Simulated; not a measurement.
A geometry optimisation was started from the structure below. GeF3(CH3), start shape: square pyramidal with the centre at the apex.

```xyz
8

Ge     0.0000     0.7872     0.7279
F      1.5478     0.7872     0.0062
F      0.0000     2.3349     0.0062
F     -1.5478     0.7872     0.0062
C      0.0000    -0.9268    -0.0713
H      0.0000    -1.6908     0.7062
H     -0.8898    -1.0394    -0.6907
H      0.8898    -1.0394    -0.6907
```
Charge 0, spin multiplicity 1.

Calculation: PBE0/def2-TZVP, restricted as run.

After 15 energy evaluations the energy has fallen by 122.4 kcal/mol and the intended bonds are there, in a shape that is tetrahedral. The end point (C3v): first-order saddle, 87i cm⁻¹. The lowest imaginary mode moves mainly H6, H7, H8. The symmetry of the start probably held the run here.
Followed downhill from there, the structure relaxes by a further 0.44 kcal/mol and now the bonds are those of the previous point, in a shape that is tetrahedral (now against before: another conformation, F–Ge–C–H torsions 60° against 0/120°). The end point (C3v): minimum.

Final geometry:
```xyz
8

Ge     0.0000     0.8347    -0.0524
F      1.5188     1.4845    -0.5089
F     -0.4000     1.6059     1.4250
F     -1.1187     1.4411    -1.2004
C      0.0000    -1.0728     0.0673
H      0.7274    -1.3856     0.8157
H     -0.9936    -1.4144     0.3555
H      0.2662    -1.4933    -0.9019
```

Bonds are judged by distance (1.2 times the sum of covalent radii, 1.32 for bridging hydrogen, 1.5 where pieces are held stiffly; atoms across a flat four-ring of two O, N, S or halogen bridges, and doubly bridged s-block atoms, are not joined).
